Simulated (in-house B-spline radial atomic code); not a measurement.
The protactinium ion Pa³⁺: [Ne] 3s2 (3p1/2)1 (3p3/2)4 3d10 4s2 4p6 4d10 4f14 5s2 5p6 5d10 5f2 6s2 6p6 6d1 (with a hole in an inner shell)

All numbers are computed (Dirac-Kohn-Sham B3LYP, spherical fractional occupations; Fermi nucleus of rms radius 5.69952 fm) with a radial B-spline atomic code at the basis-set limit, not measured.

Effective charges: Z_r = [3n² - l(l+1)]/(2<r>) from the radius, Z_e = n√(-2ε) from the energy, and Slater's rules. Values are occupation-weighted means over j. An effective charge above Z reflects the relativistic contraction of the inner shells.

```
shell  electrons   ε (eV)  <r> (bohr)     Z_r    Z_e  Slater
   1s          2  -112980     0.01388  108.07  91.12   90.70
   2s          2   -21163     0.05746  104.42  78.88   86.85
   2p          6   -18001     0.05329   93.82  72.75   86.85
   3s          2  -5404.1      0.1492   90.50  59.79   80.10
   3p          5  -4390.2      0.1545   80.89  53.89   80.10
   3d         10  -3578.5      0.1395   75.25  48.65   70.85
   4s          2  -1410.6      0.3235   74.18  40.73   64.10
   4p          6  -1108.7      0.3453   66.62  36.11   64.10
   4d         10  -761.72      0.3596   58.39  29.93   52.85
   4f         14  -411.95      0.3543   50.80  22.01   41.45
   5s          2  -338.32      0.6746   55.59  24.93   34.35
   5p          6  -242.39      0.7518   48.55  21.10   34.35
   5d         10  -129.27      0.8836   39.04  15.41   20.85
   6s          2   -74.84       1.469   36.75  14.07   12.55
   6p          6  -49.928       1.754   30.22  11.49   12.55
   5f          2  -28.499       1.357   23.21   7.24   13.65
   6d          1  -23.057       2.521   20.23   7.81    4.00
```

The least bound orbital is 6d5/2 at -22.74 eV, and it is also the most diffuse (<r> = 2.553 bohr). The part-filled 3p shell lies below the filled 6p shell in orbital energy.

For the 1s electron the small component carries 12.4 % of the norm, the zero-frequency Breit interaction raises the level by 486.3 eV, self-energy by 335.2 eV, and vacuum polarisation lowers it by 82.29 eV.

The density falls to 0.001 bohr⁻³ at 3.854 bohr; Σ<r²> = 55.881 bohr² gives, by the non-relativistic formula and without the paramagnetism of open shells, a Langevin diamagnetic susceptibility of -44.26×10⁻⁶ cm³/mol.

Caution: exact exchange at fractional occupations of open shells leaves self-interaction of up to several eV.

Time and hardware: the calculation behind this took 2 s on one thread (processor not recorded).
